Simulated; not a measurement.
Reactions of `O[SiH2]C[SiH2]Cl`.

Isolated molecules relaxed with PBE0-D4/def2-TZVP; ΔE leaves out vibrations. CCSD(T)/CBS adds triple-zeta CCSD(T) − MP2 to the extrapolated MP2 energy (def2 sets, frozen cores). This one scheme is used for every species. Functionals use def2-TZVPP. One conformer a species, not always the lowest.

| reaction | CCSD(T)/CBS(def2) (eV) |
| --- | --- |
| `O[SiH2]C[SiH2]Cl` + `B[SiH](F)BO` → `O[SiH2]C[SiH](O)Cl` + `B[SiH](B)F` | ? |
| `O[SiH2]C[SiH2]Cl` → `O[SiH2]C([SiH3])Cl` | 1.83 |
| `O[SiH2]C[SiH2]Cl` + `O[Si](F)(F)CCl` → `O[SiH2]C[Si](O)(F)F` + `ClC[SiH2]Cl` | ? |
| `O[SiH2]C[SiH2]Cl` → `O[SiH2][SiH2]CCl` | 2.04 |
| `O[SiH2]C[SiH2]Cl` + CH₄ → `C[SiH2]C[SiH2]Cl` + H₂O | 0.98 |
| `O[SiH2]C[SiH2]Cl` + `[OH][AlH2]` → `O[SiH2][O][AlH2]` + `C[SiH2]Cl` | ? |
| `O[SiH2]C[SiH2]Cl` + H₂S → `O[SiH2]C[SiH2]S` + HCl | 0.43 |
| `O[SiH2]C[SiH2]Cl` → `O[SiH2]CCl` + `[SiH2]` | 4.28 |
| `O[SiH2]C[SiH2]Cl` → `C[SiH](Cl)[SiH2]O` | 0.18 |
| `O[SiH2]C[SiH2]Cl` + `BC[SiH2]F` → `F[SiH2]C[SiH2]Cl` + `BC[SiH2]O` | 0.01 |

Question: Fill in the missing values. (Estimate.)

Answer: The calculation gave: `O[SiH2]C[SiH2]Cl` + `B[SiH](F)BO` → `O[SiH2]C[SiH](O)Cl` + `B[SiH](B)F`: +0.12 eV; `O[SiH2]C[SiH2]Cl` + `O[Si](F)(F)CCl` → `O[SiH2]C[Si](O)(F)F` + `ClC[SiH2]Cl`: -0.18 eV; `O[SiH2]C[SiH2]Cl` + `[OH][AlH2]` → `O[SiH2][O][AlH2]` + `C[SiH2]Cl`: -1.30 eV.

Largest T1 diagnostic: 0.015, for `B[SiH](F)BO`.

Wall times of runs on species here (2 to 14 atoms): PBE0-D4/def2-TZVPP single point (24 runs), 0.2 to 19 s each on 2 to 4 threads, plus one NVIDIA H100 GPU for 3 of the runs; PBE0-D4/def2-TZVP vibrational analysis (17 runs), 0.8 s to 7 min each on 2 to 4 threads. They ran on various AMD EPYC, Arm Neoverse and Intel Xeon processors (where recorded). Some hosts and some GPUs were shared, so the times are rough. The program was a development build.
